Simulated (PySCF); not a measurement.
Compound: Zr(OEt)2Cl2, C4H10Cl2O2Zr (singlet state).
SMILES: `CC[O][Zr]([Cl])([Cl])[O]CC`

The closed-shell ground state was solved at several levels (PySCF, density fitting, gas phase). Isolated species at its PBE0-D3(BJ)/def2-SVP geometry, gas phase. Atoms past krypton carry effective core potentials; spin–orbit coupling is left out.

```csv
level,basis functions,total energy (Eh),HOMO (eV),LUMO (eV),gap (eV),dipole (D)
KT2/pcSseg-1 (def2-TZVP on Zr),240,-1288.4394,-7.23,-2.08,5.15,4.73
wB97X-D/def2-SVPD,294,-1276.0647,-10.46,0.58,11.04,4.60
```

(1) Estimate the row for PBE0/pcSseg-1 (def2-TZVP on Zr), a basis of 240 functions; the other rows only guide the guess.

(2) Over all these levels, which gives the widest orbital gap and which the narrowest?

(3) How far do the dipole and the HOMO energy spread over the levels?

Results:

(1) Total energy -1275.9122 Eh, HOMO -8.58 eV, LUMO -1.12 eV, gap 7.46 eV, dipole 4.77 D.

(2) wB97X-D/def2-SVPD (range-separated hybrid) has the widest, 11.04 eV, and KT2/pcSseg-1 (def2-TZVP on Zr) (GGA) the narrowest, 5.15 eV. Functional and basis both differ between the two, so the spread mixes both effects.

(3) The dipole runs from 4.60 to 4.77 D (mean 4.70 D) and the HOMO from -10.46 to -7.23 eV.

The pairwise dispersion term of wB97X-D wasn't added to the energies; at a given geometry it leaves orbitals and properties as they are.

Wall-clock times with 19 atoms in the input: KT2/pcSseg-1 Zr:def2-TZVP NMR shielding, 64 s; PBE0/pcSseg-1 Zr:def2-TZVP NMR shielding, 65 s; TDDFT wB97X-D/def2-SVPD, 2.3 min. They ran on one thread of Arm Neoverse V2. This isn't a like-for-like benchmark. The hosts were shared with other jobs.
